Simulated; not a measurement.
Relaxation of [HgCl]+ (multiplicity 3). Method: PBE/def2-TZVP with def2 ECPs, unrestricted.

Input:
```yaml
crystal:
  periodic: [false, false, false]
  atoms:
    - { symbol: Hg, position_ang: [-0.6334, -0.6447, -0.6578] }
    - { symbol: Cl, position_ang: [0.6334, 0.6447, 0.6578] }
basis:
  gaussian: { orbitals: def2-TZVP }
hamiltonian:
  xc: pbe
total_charge: 1
magnetization:
  spin_polarized: true
  initial_magnetization: 2
relax:
  f_tol: 0.004
  max_steps: 150
  escape_saddle: false
```

Output:

```
[...]
integrals: 0.02 GiB planned
646 factors; their error is unknown
mean field: 0.21 GiB planned
mean field evaluation 1: about -16665.8910 eV, gradient 5.8e1 eV
mean field evaluation 2: about -16499.2784 eV, gradient 1.5e2 eV
mean field evaluation 4: about -16683.5295 eV, gradient 1.4e1 eV
mean field evaluation 8: about -16684.4756 eV, gradient 7.8e-2 eV
mean field evaluation 16: about -16684.4727 eV, gradient 9.0e-6 eV
mean field evaluation 32: about -16683.1008 eV, gradient 5.0e-4 eV
mean field -16684.47270620 eV, -613.1430628109 hartree, gradient 6.2e-6 eV, S^2 2.003731; 5 other end points of the search recorded, 0 dependent functions left out
the calculation of the forces begins
reference -16684.47274163 eV, -613.1430641130 hartree; 19, 17 occupied and 61, 63 virtual orbitals, 646 factors
relax step   1: F+E_penalty+E_count = -16684.47270620 eV  Δ(F+E_penalty+E_count) = +0.000e0 eV  max|allowed force component| = 1.997e0 eV/Å  Δτ_max = 0.0000 Å  (152 SCF iters, accepted)
these checks for a lower state are left out or cut short: starts, cluster_reference, orbital_swaps, neighbouring_geometries, increment
integrals: 0.02 GiB planned
646 factors; their error is unknown
mean field: 0.21 GiB planned
mean field evaluation 64: about -16684.9243 eV, gradient 2.3e-5 eV
mean field -16684.92425698 eV, -613.1596569963 hartree, gradient 2.3e-5 eV, S^2 2.003745; 0 other end points of the search recorded, 0 dependent functions left out
the calculation of the forces begins
reference -16684.92429292 eV, -613.1596583168 hartree; 19, 17 occupied and 61, 63 virtual orbitals, 646 factors
relax step   2: F+E_penalty+E_count = -16684.92425698 eV  Δ(F+E_penalty+E_count) = -4.516e-1 eV  max|allowed force component| = 7.090e-1 eV/Å  Δτ_max = 0.1052 Å  (35 SCF iters, accepted)
these checks for a lower state are left out or cut short: starts, cluster_reference, orbital_swaps, neighbouring_geometries, increment
integrals: 0.02 GiB planned
646 factors; their error is unknown
mean field: 0.21 GiB planned
mean field -16685.05475658 eV, -613.1644527680 hartree, gradient 4.8e-5 eV, S^2 2.003727; 0 other end points of the search recorded, 0 dependent functions left out
the calculation of the forces begins
reference -16685.05479268 eV, -613.1644540945 hartree; 19, 17 occupied and 61, 63 virtual orbitals, 646 factors
relax step   3: F+E_penalty+E_count = -16685.05475658 eV  Δ(F+E_penalty+E_count) = -1.305e-1 eV  max|allowed force component| = 1.939e-1 eV/Å  Δτ_max = 0.0910 Å  (33 SCF iters, accepted)
these checks for a lower state are left out or cut short: starts, cluster_reference, orbital_swaps, neighbouring_geometries, increment
integrals: 0.02 GiB planned
646 factors; their error is unknown
mean field: 0.20 GiB planned
mean field -16685.06872834 eV, -613.1649662208 hartree, gradient 9.9e-6 eV, S^2 2.003698; 0 other end points of the search recorded, 0 dependent functions left out
the calculation of the forces begins
reference -16685.06876450 eV, -613.1649675495 hartree; 19, 17 occupied and 61, 63 virtual orbitals, 646 factors
relax step   4: F+E_penalty+E_count = -16685.06872834 eV  Δ(F+E_penalty+E_count) = -1.397e-2 eV  max|allowed force component| = 7.504e-2 eV/Å  Δτ_max = 0.0980 Å  (34 SCF iters, accepted)
these checks for a lower state are left out or cut short: starts, cluster_reference, orbital_swaps, neighbouring_geometries, increment
integrals: 0.02 GiB planned
646 factors; their error is unknown
mean field: 0.20 GiB planned
mean field -16685.07349228 eV, -613.1651412923 hartree, gradient 2.5e-5 eV, S^2 2.003710; 0 other end points of the search recorded, 0 dependent functions left out
the calculation of the forces begins
reference -16685.07352841 eV, -613.1651426202 hartree; 19, 17 occupied and 61, 63 virtual orbitals, 646 factors
relax step   5: F+E_penalty+E_count = -16685.07349228 eV  Δ(F+E_penalty+E_count) = -4.764e-3 eV  max|allowed force component| = 9.788e-3 eV/Å  Δτ_max = 0.0400 Å  (32 SCF iters, accepted)
these checks for a lower state are left out or cut short: starts, cluster_reference, orbital_swaps, neighbouring_geometries, increment
integrals: 0.02 GiB planned
646 factors; their error is unknown
mean field: 0.20 GiB planned
mean field evaluation 96: about -16685.0736 eV, gradient 3.9e-5 eV
mean field -16685.07355803 eV, -613.1651437087 hartree, gradient 3.9e-5 eV, S^2 2.003709; 0 other end points of the search recorded, 0 dependent functions left out
the calculation of the forces begins
reference -16685.07359417 eV, -613.1651450367 hartree; 19, 17 occupied and 61, 63 virtual orbitals, 646 factors
relax step   6: F+E_penalty+E_count = -16685.07355803 eV  Δ(F+E_penalty+E_count) = -6.576e-5 eV  max|allowed force component| = 3.281e-4 eV/Å  Δτ_max = 0.0038 Å  (30 SCF iters, accepted)
integrals: 0.02 GiB planned
646 factors; their error is unknown
mean field: 0.20 GiB planned
mean field evaluation 128: about -16683.8947 eV, gradient 9.0e-1 eV
mean field -16685.07355803 eV, -613.1651437087 hartree, gradient 3.9e-5 eV, S^2 2.003709; 6 other end points of the search recorded, 0 dependent functions left out
the calculation of the forces begins
reference -16685.07359417 eV, -613.1651450367 hartree; 19, 17 occupied and 61, 63 virtual orbitals, 646 factors
Total energy: -16685.07359417 eV, -613.1651450367 hartree
Atom 0 at    -0.779644    -0.793553    -0.809678 Å, force    -0.000316    -0.000322    -0.000328 eV/Å
Atom 1 at     0.779644     0.793553     0.809678 Å, force     0.000316     0.000322     0.000328 eV/Å
Dipole moment:     0.221948     0.225908     0.230498 e Å
```

Vibrations at the relaxed geometry, end of the output:

```
the calculation of the forces begins
reference -16685.07358915 eV, -613.1651448523 hartree; 19, 17 occupied and 61, 63 virtual orbitals, 646 factors
these checks for a lower state are left out or cut short: stability, starts, cluster_reference, orbital_swaps, neighbouring_geometries, increment
integrals: 0.02 GiB planned
646 factors; their error is unknown
mean field: 0.20 GiB planned
mean field -16685.07355017 eV, -613.1651434197 hartree, gradient 2.8e-6 eV, S^2 2.003710; 0 other end points of the search recorded, 0 dependent functions left out
the calculation of the forces begins
reference -16685.07358631 eV, -613.1651447477 hartree; 19, 17 occupied and 61, 63 virtual orbitals, 646 factors
Total energy: -16685.07359417 eV, -613.1651450367 hartree
Atom 0 at    -0.779644    -0.793554    -0.809678 Å, force    -0.000316    -0.000321    -0.000328 eV/Å
Atom 1 at     0.779644     0.793554     0.809678 Å, force     0.000316     0.000321     0.000328 eV/Å
Dipole moment:     0.221947     0.225907     0.230497 e Å
Vibrations: 136.32 cm⁻¹, zero-point energy 0.008451 eV
```

Outcome: the intended bonds are there; minimum. Spin–orbit coupling is left out, which matters for heavy atoms. At this level the state lies 1.31 eV above the end found at multiplicity 1. <S²> = 2.00. Bonds are judged by distance (1.2 times the sum of covalent radii, 1.32 for bridging hydrogen, 1.5 where pieces are held stiffly; atoms across a flat four-ring of two O, N, S or halogen bridges, and doubly bridged s-block atoms, are not joined).
